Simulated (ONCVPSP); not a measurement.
**promethium: what ONCVPSP 4.0.1 does with a changed input**

Command:

```bash
oncvpsp.x < Pm.dat > Pm.out
```

Input:

```
# ATOM AND REFERENCE CONFIGURATION
# atsym  z   nc   nv     iexc    psfile
  Pm 61.00   11    2  -116133      upf
#
#   n    l    f
    1    0    2.00
    2    0    2.00
    2    1    6.00
    3    0    2.00
    3    1    6.00
    3    2   10.00
    4    0    2.00
    4    1    6.00
    4    2   10.00
    5    0    2.00
    5    1    6.00
    4    3    5.00
    6    0    2.00
#
# PSEUDOPOTENTIAL AND OPTIMIZATION
# lmax
    3
#
#   l,   rc,      ep,       ncon, nbas, qcut
    0    3.40    0.00    4    7    1.50
    1    3.35    0.20    3    8    2.70
    2    2.70    0.25    4    7    3.30
    3    0.85    0.00    4    7   13.10
#
# LOCAL POTENTIAL
# lloc, lpopt,  rc(5),   dvloc0
    4    5    0.60    0.00
#
# VANDERBILT-KLEINMAN-BYLANDER PROJECTORs
# l, nproj, debl
    0    2    3.00
    1    3   15.00
    2    1    3.00
    3    1    3.80
#
# MODEL CORE CHARGE
# icmod, fcfact, rcfact
    1    0.20    0.00
#
# LOG DERIVATIVE ANALYSIS
# epsh1, epsh2, depsh
   -2.00    5.00    0.02
#
# OUTPUT GRID
# rlmax, drl
    6.00    0.01
#
# TEST CONFIGURATIONS
# ncnf
    4
# nvcnf
#   n    l    f
    2
    4    3    5.00
    6    0    1.00
#
    2
    4    3    5.00
    6    0    0.00
#
    2
    4    3    4.00
    6    0    0.00
#
    3
    4    3    5.00
    6    0    0.00
    5    2    1.00
#
```

This is an input that runs to its end, with one change: debl of l = 1 set to 15.00 Ha. The unchanged file is no sound one. Note: ghosts flagged at negative energy: s at -1003.9 eV, s at -179.9 eV, p at -506.6 eV, d at -140.8 eV; GHOST(+) flagged for s at 71.0 eV, p at 77.2 eV. A true bound ghost makes a file unfit for plane-wave use.

**Question.** How does the run end?

**Answer.** The program stops during the generation: "ERROR wellstate: well potential iteration failed to converge, n= 18 l= 1 ep= 30.0500". Messages: WARNING scattering state with energy 0.05000000; WARNING wellstate: moderately localized bound state found for n= 6 l= 1; WARNING will be used for the first projector.

```
WARNING will be used for the first projector

   Wellstate for l =  1  n =  6
     eigenvalue =   0.0500
     asymptotic potential =   0.5500
     half-point radius =  6.2054

   Wellstate for l =  1  n = 15
     eigenvalue =  15.0500
     asymptotic potential =  15.5500
     half-point radius =  5.3304
ERROR wellstate: well potential iteration failed to converge, n= 18 l=  1 ep= 30.0500
```

Of two timed runs behind this (1 unconverged or failed), the shorter lasted 1.9 s of wall time and the longer 8.7 s, on one thread (processor not recorded).
